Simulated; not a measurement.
Reactions of CH$_{7}$BGaNO, SMILES `C[BH][Ga]([NH2])[OH]`.

Computed with an electronic-structure code on PBE0-D4/def2-TZVP structures; ΔE is electronic, products minus reactants. CCSD(T)/CBS adds triple-zeta CCSD(T) − MP2 to the extrapolated MP2 energy (def2 sets, frozen cores). This one scheme is used for every species. Double bonds are as drawn, so ΔE can hold a change between cis and trans. def2 core potentials past Kr. For Ga, Se, Sn outer-core shells are correlated without core-valence functions, which leaves a few kJ/mol of doubt a bond. Scalar relativity is left out up to krypton. Each species was taken in one conformer, which may not be the lowest.

Task: Order these by ΔE at CCSD(T)/CBS, lowest first. (Estimate.)
A. `C[BH][Ga]([NH2])[OH]` + `CC=[Se]` → `[CH3][Ga]([NH2])[OH]` + `CBC=[Se]`
B. `C[BH][Ga]([NH2])[OH]` + `BS` → `BSBC` + `[NH2][GaH][OH]`
C. `C[BH][Ga]([NH2])[OH]` + `[GaH2][SnH3]` → `C[BH][SnH2][GaH2]` + `[NH2][GaH][OH]`
D. `C[BH][Ga]([NH2])[OH]` + `O/C=C\F` → `[NH2][GaH][OH]` + `CB/C(F)=C\O`
E. `C[BH][Ga]([NH2])[OH]` + `[SiH3]N[SiH3]` → `CBN([SiH3])[SiH3]` + `[NH2][GaH][OH]`
F. `C[BH][Ga]([NH2])[OH]` + `CO[SiH2][SiH3]` → `CBO[SiH2][SiH3]` + `[CH3][Ga]([NH2])[OH]`
G. `C[BH][Ga]([NH2])[OH]` + CH₃SH → `CBS` + `[CH3][Ga]([NH2])[OH]`

Result: F (-2.55 eV), G (-1.70 eV), E (-1.36 eV), B (-0.86 eV), A (-0.61 eV), D (-0.39 eV), C (-0.15 eV).

Largest T1 diagnostic: 0.018, for `CBC=[Se]`.

Wall-clock times of runs on species here: PBE0-D4/def2-TZVP vibrational analysis (16 runs), 7.5 s to 5 min each. They ran on 2 to 4 threads of various AMD EPYC, Arm Neoverse and Intel Xeon processors (where recorded), plus one NVIDIA H100 GPU for 3 of the runs. Some shared hosts and GPUs; development build.
